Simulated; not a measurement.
Coupled-cluster diagnostics for AlMe2(NH2) (C₂H₈AlN).

Geometry of the singlet (PBE-D4/def2-SVP):

```xyz
12

Al   -0.1299    0.0276   -0.1268
C    -0.1666   -1.6496    0.9042
H    -0.9886   -2.3310    0.6015
H    -0.2847   -1.4480    1.9913
H     0.7880   -2.2087    0.7951
C     1.2331    1.4242    0.1359
H     1.0799    2.3119   -0.5124
H     2.2524    1.0319   -0.0722
H     1.2470    1.7786    1.1896
N    -1.3983    0.2960   -1.3630
H    -2.1505   -0.3591   -1.5892
H    -1.4818    1.1263   -1.9541
```

Correlated methods freeze 8 core orbitals.

(1) Estimate the CCSD(T) correlation energy, the shares of MP2 and (T), T1 and the reference's ⟨S²⟩ for: charge 0, singlet, own geometry in def2-TZVPP; and the rough time on 4 threads of Arm Neoverse V2 on a shared host.

Results:

(1) 
| state | basis | correlation (eV) | MP2 share (%) | (T) share (%) | T1 | ⟨S²⟩ (pure) | wall time |
| --- | --- | --- | --- | --- | --- | --- | --- |
| charge 0, singlet, own geometry | def2-TZVPP | -19.859 | 90.5 | 3.6 | 0.010 | 0.00 (0.00) | 4.9 min |
Customary marks for T1 are 0.02 (closed shells), 0.045 (open shells) and about 0.05 (3d metals). T1 stays under 0.02 throughout.
